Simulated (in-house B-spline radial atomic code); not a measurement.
## Pu³⁺: [Rn] 5f5

Method: Dirac-Kohn-Sham BP86, spherical fractional occupations, Fermi nucleus of rms radius 5.8948 fm. Calculated with a B-spline radial code for spherical atoms.

Effective charges: Z_r = [3n² - l(l+1)]/(2<r>) from the radius, Z_e = n√(-2ε) from the energy, and Slater's rules. Values are occupation-weighted means over j. An effective charge above Z reflects the relativistic contraction of the inner shells.

| shell | electrons | ε (eV) | <r> (bohr) | Z_r | Z_e | Slater |
| --- | --- | --- | --- | --- | --- | --- |
| 1s | 2 | -121910 | 0.01323 | 113.39 | 94.66 | 93.70 |
| 2s | 2 | -22977 | 0.0547 | 109.69 | 82.19 | 89.85 |
| 2p | 6 | -19360 | 0.05113 | 97.79 | 75.44 | 89.85 |
| 3s | 2 | -5860.2 | 0.1425 | 94.73 | 62.26 | 82.75 |
| 3p | 6 | -4842.3 | 0.1462 | 85.49 | 56.60 | 82.75 |
| 3d | 10 | -3818.7 | 0.1346 | 77.98 | 50.26 | 72.85 |
| 4s | 2 | -1531.1 | 0.3092 | 77.63 | 42.43 | 66.25 |
| 4p | 6 | -1193.2 | 0.3316 | 69.36 | 37.46 | 66.25 |
| 4d | 10 | -814.71 | 0.3464 | 60.63 | 30.95 | 54.85 |
| 4f | 14 | -442.28 | 0.341 | 52.79 | 22.81 | 43.45 |
| 5s | 2 | -362.9 | 0.64 | 58.59 | 25.82 | 36.35 |
| 5p | 6 | -255.62 | 0.7165 | 50.94 | 21.67 | 36.35 |
| 5d | 10 | -132.99 | 0.8431 | 40.92 | 15.63 | 22.85 |
| 6s | 2 | -74.983 | 1.403 | 38.49 | 14.09 | 12.00 |
| 6p | 6 | -48.692 | 1.702 | 31.14 | 11.35 | 12.00 |
| 5f | 5 | -28.206 | 1.297 | 24.28 | 7.20 | 14.60 |

The least bound orbital is 5f7/2 at -27.72 eV, while the most diffuse is 6p3/2 (<r> = 1.775 bohr against 1.311 bohr): energy order and size order differ.

Spin-orbit splittings of the orbital energies (j = l + 1/2 above j = l - 1/2 when positive): 2p 4262 eV, 3p 987.5 eV, 3d 198 eV, 4p 260.2 eV, 4d 47.55 eV, 4f 12.62 eV, 5p 63.28 eV, 5d 9.441 eV, 6p 10.62 eV, 5f 1.138 eV.

For the 1s electron the small component carries 13.4 % of the norm, the zero-frequency Breit interaction raises the level by 551.4 eV, self-energy by 382.7 eV, and vacuum polarisation lowers it by 98.44 eV.

Timing: the calculation behind this took 3 s (wall time) on one thread (processor not recorded).
